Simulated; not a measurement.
`C[Te][GeH3]` + `[NH2][AlH][Br]` → `[GeH3][TeH]` + `[CH3][Al]([NH2])[Br]`  (redistribution)

Program: an electronic-structure code. Geometries: PBE0-D4/def2-TZVP. ΔE: electronic, gas phase. CCSD(T)/CBS adds triple-zeta CCSD(T) − MP2 to the extrapolated MP2 energy (def2 sets, frozen cores). Functionals use def2-TZVPP. B3LYP here is the variant with VWN-RPA as its local correlation; programs differ in this. def2 core potentials past Kr. For Br, Ge, Te outer-core shells are correlated without core-valence functions, which leaves a few kJ/mol of doubt a bond. Scalar relativity is left out up to krypton. One conformer a species, not always the lowest.

(1) Is it downhill or uphill in electronic energy at CCSD(T)/CBS, and by how much? (An estimate is asked.)

(2) What do these levels give: r2SCAN-D4, B3LYP-D4, r2SCANh-D4, B3LYP, CCSD/def2-SVP, MP2/def2-QZVPP? (An estimate is asked.)

Largest T1 diagnostic among the species: 0.011.

Answers

(1) The program gave: Downhill: ΔE = -9.5 kcal/mol.

(2) Computed: r2SCAN-D4 -11.4, B3LYP-D4 -10.2, r2SCANh-D4 -11.5, B3LYP -10.8, CCSD/def2-SVP -11.8, MP2/def2-QZVPP -9.2 kcal/mol.

From BLYP to BHLYP (50 % exact exchange), in def2-TZVPP and without D4, ΔE moves by −0.8 kcal/mol. Leaving LDA and LC-ωPBE aside and taking each functional with its dispersion term where it has one, the values, not all of them listed here, spread over 2.2 kcal/mol, from r2SCAN0-D4 to revPBE-D4. LDA lies −1.3 kcal/mol from PBE without D4.

Wall-clock times of runs on species here (6 to 9 atoms): revPBE-D4/def2-TZVPP single point (4 runs), 1 to 1.9 s each; B3LYP-D4/def2-TZVPP single point (4 runs), 2 to 3.8 s each; r2SCAN0-D4/def2-TZVPP single point (4 runs), 2 to 5.5 s each; PBE0-D4/def2-TZVP vibrational analysis (4 runs), 58 s to 1.7 min each. They ran on 2 to 4 threads of Arm Neoverse V2 (where recorded). Some hosts were shared, and the program was a development build.
